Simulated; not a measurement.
The numbers below are computed, except where a source is named.
The dubnium ion Db2+ inside a hard spherical wall (all orbitals vanish at R), configuration held at [Rn] 5f14 6d2 7s1 and not refilled when levels cross. Level of theory: scalar-relativistic Kohn-Sham, LDA (Slater exchange, VWN5 correlation), spin-polarised, spherical densities, point nucleus; open shells are filled with parallel spins first (spin-orbit coupling, left out, can overturn this in heavy ions) (a radial shooting solver on a logarithmic mesh with Libxc functionals). Eigenvalues in eV for spin up, with the zero of energy where the potential of the charges vanishes at infinity; a dash marks a level that is unbound or too diffuse for the functional's potential to be trusted. A positive occupied level is held by the wall or, in an anion where self-interaction has pushed it up, behind a barrier. The pressure on the wall is -dE/dV.

R (bohr),E (hartree),kinetic (hartree),e(6p),e(5f),e(7s),e(6d),"e(7p, empty)","e(7d, empty)",pressure (GPa)
free,-39499.8401,50180.928,-54.982,-41.262,-21.807,-19.671,-13.387,-6.406,0
15,-39499.8401,50180.928,-54.982,-41.262,-21.807,-19.671,-13.387,-6.404,< 0.0001
10,-39499.8401,50180.928,-54.982,-41.262,-21.807,-19.671,-13.384,-6.197,< 0.0001
8,-39499.8399,50180.930,-54.975,-41.255,-21.800,-19.665,-13.329,-5.415,0.00949
3.5,-39499.2907,50184.146,-50.404,-36.076,-11.281,-13.423,7.566,35.872,191
3,-39498.4141,50188.634,-46.272,-31.463,1.416,-6.741,27.826,65.350,742
2.5,-39495.6848,50201.834,-36.159,-21.152,32.810,9.277,72.644,124.32,3550
2,-39485.5399,50246.610,-6.132,4.639,119.39,53.695,184.01,258.84,22300
1.5,-39437.5450,50434.574,109.03,80.687,399.78,207.25,516.08,630.45,211000

Timing: 9 timed runs behind this took 0.39 to 0.48 s of wall time each (median 0.43 s), on one thread (processor not recorded).
